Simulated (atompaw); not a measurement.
**Logarithmic derivatives: rhodium, PAW (atompaw)**

* Element: rhodium
* Generator: atompaw 4.2.0.5
* Type: PAW
* Functional: PBE
* Relativity: scalar-relativistic
* Frozen core: [Kr]
* Valence charge: 9
* Reference configuration: 4d8 5s1 5p0
* Partial waves: 5s (bound): rc 3.00 bohr; 5s channel at 0.15 Ry: rc 3.00 bohr; 5p (bound, empty): rc 3.00 bohr; 5p channel at 0.35 Ry: rc 3.00 bohr; 4d (bound): rc 1.85 bohr; 4d channel at 1.3 Ry: rc 3.00 bohr
* Local potential: bessel scheme, radius 2.85 bohr
* Core correction: smooth core density matched at 2.15 bohr
* Augmentation charge: sinc compensation charge, radius 2.80 bohr; PAW radius 3.00 bohr; waves and projectors: custom polynom2 7 10 vanderbiltortho

The phase is arctan(r·u′/u) with u = r·R(r), unwrapped; energies in Ry, scanned from -2 to 5 Ry. A pole is an energy at which the radial function vanishes at the test radius. The pseudo phase is shifted by a multiple of π to meet the all-electron one at the reference energy, and phase errors are pseudo minus all-electron; the curves can meet again beyond the range given. Levels narrower than the energy grid can be missing from the lists of poles.

| channel | radius (bohr) | reference energy (Ry) | poles, all-electron | poles, pseudo | unbroken range about the reference energy with phases within 0.05 rad | phase error 1 Ry above the reference energy (rad) |
| --- | --- | --- | --- | --- | --- | --- |
| s | 3.01 | -0.32 | 1.02 | 1.01, 4.07 | below 2.6 | -0.000 |
| p | 3.01 | -0.06 | 1.99 | 1.97 | below 3.4 | -0.000 |
| d | 3.01 | -0.44 | -0.28, 3.86 | -0.28, 3.95 | the whole range | +0.000 |

Phases in the s channel:

```json
{"E (Ry)": "-2.00", "all-electron": "1.277", "pseudo": "1.277"}
{"E (Ry)": "-1.76", "all-electron": "1.246", "pseudo": "1.245"}
{"E (Ry)": "-1.52", "all-electron": "1.202", "pseudo": "1.202"}
{"E (Ry)": "-1.28", "all-electron": "1.138", "pseudo": "1.138"}
{"E (Ry)": "-1.04", "all-electron": "1.034", "pseudo": "1.034"}
{"E (Ry)": "-0.80", "all-electron": "0.841", "pseudo": "0.841"}
{"E (Ry)": "-0.56", "all-electron": "0.412", "pseudo": "0.412"}
{"E (Ry)": "-0.32", "all-electron": "-0.397", "pseudo": "-0.397"}
{"E (Ry)": "-0.08", "all-electron": "-1.002", "pseudo": "-1.002"}
{"E (Ry)": "0.16", "all-electron": "-1.271", "pseudo": "-1.271"}
{"E (Ry)": "0.40", "all-electron": "-1.407", "pseudo": "-1.407"}
{"E (Ry)": "0.64", "all-electron": "-1.488", "pseudo": "-1.488"}
{"E (Ry)": "0.88", "all-electron": "-1.545", "pseudo": "-1.545"}
{"E (Ry)": "1.12", "all-electron": "-1.588", "pseudo": "-1.589"}
{"E (Ry)": "1.36", "all-electron": "-1.625", "pseudo": "-1.626"}
{"E (Ry)": "1.60", "all-electron": "-1.658", "pseudo": "-1.661"}
{"E (Ry)": "1.84", "all-electron": "-1.691", "pseudo": "-1.696"}
{"E (Ry)": "2.08", "all-electron": "-1.725", "pseudo": "-1.735"}
{"E (Ry)": "2.32", "all-electron": "-1.764", "pseudo": "-1.784"}
{"E (Ry)": "2.56", "all-electron": "-1.811", "pseudo": "-1.856"}
{"E (Ry)": "2.80", "all-electron": "-1.874", "pseudo": "-1.983"}
{"E (Ry)": "3.04", "all-electron": "-1.964", "pseudo": "-2.314"}
{"E (Ry)": "3.28", "all-electron": "-2.111", "pseudo": "-3.497"}
{"E (Ry)": "3.52", "all-electron": "-2.386", "pseudo": "-4.337"}
{"E (Ry)": "3.76", "all-electron": "-2.932", "pseudo": "-4.574"}
{"E (Ry)": "4.00", "all-electron": "-3.635", "pseudo": "-4.687"}
{"E (Ry)": "4.24", "all-electron": "-4.068", "pseudo": "-4.765"}
{"E (Ry)": "4.48", "all-electron": "-4.283", "pseudo": "-4.837"}
{"E (Ry)": "4.72", "all-electron": "-4.402", "pseudo": "-4.920"}
{"E (Ry)": "4.96", "all-electron": "-4.478", "pseudo": "-5.039"}
```

Run time: the atompaw run behind this took 11 s on one thread (processor not recorded).
